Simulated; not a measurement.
## One reagent, a row of partners

Four-centre ligand exchange: CH₅ClSi ([CH3][SiH2][Cl]) meets different reagents, and the same bond of it breaks. Each row is one chosen step, not always the lowest open to these reactants.

Gas-phase electronic energies, without zero-point energy, by CCSD(T) at an estimated basis limit (MP2 extrapolated from triple and quadruple zeta, plus CCSD(T) − MP2 in triple zeta); the program, def2-TZVPP and QZVPP, frozen cores, on PBE0-D4/def2-TZVP structures. Extrapolation: Hartree–Fock as exp(−7.88 √X), correlation as X^−2.97. All energies, in kcal/mol, count from the separated reactants, without counterpoise correction; the start and end structures are the complexes reached by relaxing down from the saddle, and deeper ones may exist. Brackets give SMILES, or, where every atom is bracketed, only which atoms are joined. Steps whose reference was doubtful or whose search ended elsewhere are left out.

| reactants | products | broken | formed | start structure | saddle | end structure | saddle by PBE-D4/TZ |
| --- | --- | --- | --- | --- | --- | --- | --- |
| CH₅ClSi ([CH3][SiH2][Cl]) + HF | SiH₂ClF ([F][SiH2][Cl]) + CH₄ | C–Si, F–H | C–H, F–Si | -1.55 | 35.90 | -33.36 | 26.07 |
| CH₅ClSi ([CH3][SiH2][Cl]) + H₂O | SiH₃ClO ([OH][SiH2][Cl]) + CH₄ | C–Si, H–O | C–H, O–Si | -3.25 | ? | -24.79 | 36.05 |
| CH₅ClSi ([CH3][SiH2][Cl]) + HCl | SiH₂Cl₂ ([Cl][SiH2][Cl]) + CH₄ | Cl–H, C–Si | Cl–Si, C–H | -3.16 | 44.78 | -24.13 | 35.03 |
| CH₅ClSi ([CH3][SiH2][Cl]) + NH₃ | SiNH₄Cl ([NH2][SiH2][Cl]) + CH₄ | C–Si, H–N | C–H, N–Si | -3.69 | 54.84 | -15.66 | 45.50 |
| CH₅ClSi ([CH3][SiH2][Cl]) + H₂ | SiH₃Cl ([SiH3][Cl]) + CH₄ | C–Si, H–H | C–H, H–Si | -0.52 | 69.77 | -5.22 | 59.79 |

Q: Fit a straight line of the saddle against the PBE-D4 saddle to the 4 complete rows, and use it to predict the missing value.

A: Means: x̄ = 41.60, ȳ = 51.32. Σ(x − x̄)(y − ȳ) = 631.8 and Σ(x − x̄)² = 630.4, so the slope is 1.002 (correlation 1.00). For x = 36.05: y = 51.32 + 1.002 × (36.05 − (41.60)) = 45.76 kcal/mol. The calculation gives 45.39 kcal/mol, so the line misses by 0.37 kcal/mol.

Above its own start structure that saddle lies 48.64 kcal/mol.

Q: How do the PBE-D4 saddles lie against the coupled-cluster estimate?

A: All lower, by 9.34 to 9.99 kcal/mol.

No T1 diagnostic of these runs exceeds 0.011.

For scale, one of the runs: CCSD(T)/def2-TZVPP, 258 basis functions, launched by `dft run in.yaml --threads 4 --pin off --events-out ev --progress --plain --max-ram 9574MiB`. Time: 110 s of wall clock on 4 CPU threads of an Arm Neoverse V2; the host was shared. Peak host memory: 5.7 GiB.
